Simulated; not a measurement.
Results of a calculation; reference values are marked as such.
Kinetic energies: the exact non-interacting value of the Kohn-Sham orbitals and orbital-free approximations, as 100 (|E| - |E exact|)/|E exact|, negative where the magnitude is too small. Species: Ga+ [Ar] 3d10 4s2; C3+ [He] 2s1. Code: a radial shooting solver on a logarithmic mesh with Libxc functionals. Model: non-relativistic Kohn-Sham, exchange-only LDA, spin-polarised, spherical densities, point nucleus. Every spin shell is full or empty, so the densities are truly spherical. Functionals are evaluated on that one density, not self-consistently.

functional,Ga+,C3+
exact (hartree),1918.90,34.2011
Thomas-Fermi,-6.27,-9.96
TF + vW/9,-0.85,+0.54
TF + vW/5,+3.48,+8.94
LC94,-0.09,+0.35
APBEK,0.00,+0.30
Pearson,-1.26,-3.96
LKT,+23.01,+55.83
Ernzerhof,-0.48,+3.33

Of two timed runs behind this, the shorter took 0.11 s of wall time and the longer 0.24 s, on one thread (processor not recorded).
